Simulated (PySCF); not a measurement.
The aim was a calculation of BF$_{3}$ (SMILES FB(F)F), singlet, geometry from GFN2-xTB with CCSD/6-31G (PySCF).

Input for PySCF:
```python
from pyscf import gto, scf, cc

mol = gto.M(
    atom='''
B    -0.000000    0.000000   -0.000000
F    -0.006598    1.300362   -0.000881
F     1.129442   -0.644465    0.003252
F    -1.122844   -0.655897   -0.002371
''',
    basis='6-31g',
    charge=0,
    spin=0,
    verbose=4,
)

mf = scf.RHF(mol)
mf.kernel()

mycc = cc.CCSD(mf, frozen=8)
mycc.kernel()
print('E(CCSD) = %.10f' % mycc.e_tot)
```

The log (banner, timings and long lists left out):

```
PySCF version 2.14.0

[INPUT] verbose = 4
[INPUT] num. atoms = 4
[INPUT] num. electrons = 32
[INPUT] charge = 0
[INPUT] spin (= nelec alpha-beta = 2S) = 0
[INPUT] symmetry False subgroup None
[INPUT] Mole.unit = angstrom
[INPUT] Symbol           X                Y                Z      unit          X                Y                Z       unit  Magmom
[INPUT]  1 B      0.000000000000   0.000000000000   0.000000000000 AA    0.000000000000   0.000000000000   0.000000000000 Bohr   0.0
[INPUT]  2 F     -0.006598000000   1.300362000000  -0.000881000000 AA   -0.012468412970   2.457328042792  -0.001664848716 Bohr   0.0
[INPUT]  3 F      1.129442000000  -0.644465000000   0.003252000000 AA    2.134336053581  -1.217862346868   0.006145389357 Bohr   0.0
[INPUT]  4 F     -1.122844000000  -0.655897000000  -0.002371000000 AA   -2.121867640611  -1.239465695924  -0.004480540641 Bohr   0.0

nuclear repulsion = 112.029218780871
number of shells = 20
number of NR pGTOs = 88
number of NR cGTOs = 36
basis = 6-31g
ecp = {}

******** <class 'pyscf.scf.hf.RHF'> ********
method = RHF
initial guess = minao
damping factor = 0
level_shift factor = 0
DIIS = <class 'pyscf.scf.diis.CDIIS'>
diis_start_cycle = 1
diis_space = 8
diis_damp = 0
SCF conv_tol = 1e-09
SCF conv_tol_grad = None
SCF max_cycles = 50
direct_scf = True
direct_scf_tol = 1e-13
Set gradient conv threshold to 3.16228e-05
Initial guess from minao.
init E= -323.602552322456
  HOMO = -0.63795508919111  LUMO = 0.142827689154516  gap/eV = 21.24618
cycle= 1 E= -322.990295971202  delta_E= 0.612  |g|= 0.639  |ddm|= 1.86
  HOMO = -0.620781355847289  LUMO = 0.137805934315987  gap/eV = 20.64221
cycle= 2 E= -323.064851188949  delta_E= -0.0746  |g|= 0.33  |ddm|= 0.713
  HOMO = -0.679959602168006  LUMO = 0.158182911392641  gap/eV = 22.80702
cycle= 3 E= -323.08159663718  delta_E= -0.0167  |g|= 0.035  |ddm|= 0.191
  HOMO = -0.67012480182896  LUMO = 0.171533335502852  gap/eV = 22.90268
cycle= 4 E= -323.081909511598  delta_E= -0.000313  |g|= 0.00485  |ddm|= 0.0362
  HOMO = -0.67121384843447  LUMO = 0.170255298573055  gap/eV = 22.89754
cycle= 5 E= -323.081920033233  delta_E= -1.05e-05  |g|= 0.000715  |ddm|= 0.00867
  HOMO = -0.671369835928212  LUMO = 0.170291537959808  gap/eV = 22.90277
cycle= 6 E= -323.081920250618  delta_E= -2.17e-07  |g|= 8.68e-05  |ddm|= 0.00108
  HOMO = -0.671379217290812  LUMO = 0.170306891795714  gap/eV = 22.90345
cycle= 7 E= -323.081920253924  delta_E= -3.31e-09  |g|= 1.03e-05  |ddm|= 0.000134
  HOMO = -0.671379987781803  LUMO = 0.170307185432453  gap/eV = 22.90347
cycle= 8 E= -323.081920253973  delta_E= -4.87e-11  |g|= 9.12e-07  |ddm|= 2.21e-05
  HOMO = -0.671379926410142  LUMO = 0.170307401210722  gap/eV = 22.90348
Extra cycle  E= -323.081920253974  delta_E= -7.96e-13  |g|= 3.12e-07  |ddm|= 1.34e-06
converged SCF energy = -323.081920253974

******** <class 'pyscf.cc.ccsd.CCSD'> ********
CC2 = 0
CCSD nocc = 8, nmo = 28
frozen orbitals 8
max_cycle = 50
direct = 0
conv_tol = 1e-07
conv_tol_normt = 1e-05
diis_space = 6
diis_start_cycle = 0
diis_start_energy_diff = 1e+09
Init t2, MP2 energy = -323.317725452467  E_corr(MP2) -0.235805198493084
Init E_corr(CCSD) = -0.235805198493101
cycle = 1  E_corr(CCSD) = -0.235253998487811  dE = 0.000551200005  norm(t1,t2) = 0.0430579
cycle = 2  E_corr(CCSD) = -0.239744147853247  dE = -0.00449014937  norm(t1,t2) = 0.0114046
cycle = 3  E_corr(CCSD) = -0.240188383072796  dE = -0.00044423522  norm(t1,t2) = 0.00575627
cycle = 4  E_corr(CCSD) = -0.240870162934747  dE = -0.000681779862  norm(t1,t2) = 0.00189795
cycle = 5  E_corr(CCSD) = -0.240830819384631  dE = 3.93435501e-05  norm(t1,t2) = 0.000207536
cycle = 6  E_corr(CCSD) = -0.240829219108514  dE = 1.60027612e-06  norm(t1,t2) = 3.85961e-05
cycle = 7  E_corr(CCSD) = -0.240829595636531  dE = -3.76528017e-07  norm(t1,t2) = 1.23652e-05
cycle = 8  E_corr(CCSD) = -0.240829643414423  dE = -4.7777892e-08  norm(t1,t2) = 1.76012e-06
CCSD converged
E(CCSD) = -323.3227498973883  E_corr = -0.2408296434144229
E(CCSD) = -323.3227498974
```

Task: Diagnose this run.

Result: frozen counts orbitals, not electrons. The input gave it the number of core electrons, 8, so valence orbitals were frozen along with the 1s cores. The run ends without an error, but with the wrong result: -323.32275 Eh against -323.49831 Eh for the mended input, with all electrons correlated (110.2 kcal/mol). Mend: give the number of core orbitals, or none as in the mended run.
```diff
-mycc = cc.CCSD(mf, frozen=8)
+mycc = cc.CCSD(mf)
 mycc.kernel()
```
